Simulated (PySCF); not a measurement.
Cost against size for one kind of job: GIAO PBE0/pcSseg-1 NMR shielding, non-relativistic, gas phase in PySCF 2.14.0, density-fitted response routines; work: shieldings, charges and field gradients. Hardware: one thread of an Intel Xeon at 2.50 GHz (shared host). The host was shared with other jobs, so the times are rough. Peak memory is the resident size of the whole Python process, interpreter and libraries included.

| species (SMILES) | atoms | electrons | basis functions | SCF cycles | wall time | peak memory |
| --- | --- | --- | --- | --- | --- | --- |
| N#C/C=N/[SiH3] | 9 | 44 | 112 | 14 | ? | ? |
| CB([AsH2])CC#N | 13 | 70 | 161 | 12 | 59 s | 0.69 GiB |
| C#CCB(N)[AsH2] | 13 | 70 | 161 | 12 | 51 s | 0.81 GiB |
| CCCB(P)CB(F)F | 20 | 78 | 215 | 12 | 99 s | 1.0 GiB |
| CC[C@@H](CF)C(Br)Br | 17 | 118 | 229 | 12 | 2.5 min | 1.1 GiB |
| OCC[C@@H]([SiH3])[SiH2]C[SiH3] | 24 | 90 | 237 | 13 | 2.5 min | 1.1 GiB |

Q: Estimate the withheld figures.

A: `N#C/C=N/[SiH3]`: 25 s, 0.49 GiB.

Q: With all rows, how does the wall time grow with the number of basis functions N?

A: A straight line through log(time) against log(N) has slope 2.4 between N = 112 and 237, and the rows scatter about it by a factor of about 1.1 (standard error of the fit). This is a fit to these rows, whose iteration counts differ, not the method's formal scaling.
